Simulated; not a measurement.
Reactions of `CC[SiH2][SiH2]F`.

Program: an electronic-structure code. Geometries: PBE0-D4/def2-TZVP. ΔE: electronic, gas phase. CCSD(T)/CBS adds triple-zeta CCSD(T) − MP2 to the extrapolated MP2 energy (def2 sets, frozen cores). This one scheme is used for every species. DFT in def2-TZVPP. For Ga outer-core shells are correlated without core-valence functions, which leaves a few kJ/mol of doubt a bond. Scalar relativity is left out up to krypton. One conformer a species, not always the lowest.

```json
{"reaction": "`CC[SiH2][SiH2]F` + `[OH][GaH2]` → `CC[O][GaH2]` + `F[SiH2][SiH3]`", "CCSD(T)/CBS(def2) (kcal/mol)": "19.4"}
{"reaction": "`CC[SiH2][SiH2]F` + `C[SiH2]O` → `C[SiH2]O[SiH2]F` + `CC[SiH3]`", "CCSD(T)/CBS(def2) (kcal/mol)": "-34.2"}
{"reaction": "`CC[SiH2][SiH2]F` + `O[SiH2]F` → `CO[SiH2]F` + `C[SiH2][SiH2]F`", "CCSD(T)/CBS(def2) (kcal/mol)": "11.0"}
{"reaction": "`CC[SiH2][SiH2]F` + `CN([SiH3])[SiH3]` → `CN([SiH3])[SiH2]F` + `CC[SiH2][SiH3]`", "CCSD(T)/CBS(def2) (kcal/mol)": "-9.0"}
{"reaction": "`CC[SiH2][SiH2]F` + `O[SiH2][SiH3]` → `F[SiH2]O[SiH2][SiH3]` + `CC[SiH3]`", "CCSD(T)/CBS(def2) (kcal/mol)": "-33.7"}
{"reaction": "`CC[SiH2][SiH2]F` + H₂ → `CC[SiH3]` + `F[SiH3]`", "CCSD(T)/CBS(def2) (kcal/mol)": "?"}
{"reaction": "`CC[SiH2][SiH2]F` + `OC[SiH2]Cl` → `F[SiH2]C[SiH2]Cl` + `CC[SiH2]O`", "CCSD(T)/CBS(def2) (kcal/mol)": "-54.3"}
{"reaction": "`CC[SiH2][SiH2]F` + H₂S → `CC[SiH2]S` + `F[SiH3]`", "CCSD(T)/CBS(def2) (kcal/mol)": "?"}
{"reaction": "`CC[SiH2][SiH2]F` + `BO` → `BO[SiH2]F` + `CC[SiH3]`", "CCSD(T)/CBS(def2) (kcal/mol)": "-26.7"}
{"reaction": "`CC[SiH2][SiH2]F` + `C=O` → `F[SiH2][SiH3]` + `CCC=O`", "CCSD(T)/CBS(def2) (kcal/mol)": "?"}
```

(1) Fill in the missing values. (Estimate.)

Largest T1 diagnostic: 0.015, for `C=O`.

## Answers

(1) The program gave: `CC[SiH2][SiH2]F` + H₂ → `CC[SiH3]` + `F[SiH3]`: -6.4 kcal/mol; `CC[SiH2][SiH2]F` + H₂S → `CC[SiH2]S` + `F[SiH3]`: -16.4 kcal/mol; `CC[SiH2][SiH2]F` + `C=O` → `F[SiH2][SiH3]` + `CCC=O`: -0.8 kcal/mol.

Wall times of runs on species here (2 to 14 atoms): PBE0-D4/def2-TZVPP single point (26 runs), 0.05 to 6 s each on 2 to 4 threads; PBE0-D4/def2-TZVP relaxation (26 runs), 0.15 s to 4 min each on 2 to 4 threads; CCSD(T)/def2-TZVPP single point (26 runs), 0.1 s to 15 min each on 2 to 4 threads, plus one NVIDIA H100 GPU for one of the runs; PBE0-D4/def2-TZVP vibrational analysis (23 runs), 0.15 s to 4.7 min each on 2 to 4 threads. They ran on various AMD EPYC, Arm Neoverse and Intel Xeon processors (where recorded). Some hosts and some GPUs were shared, and the program was a development build.
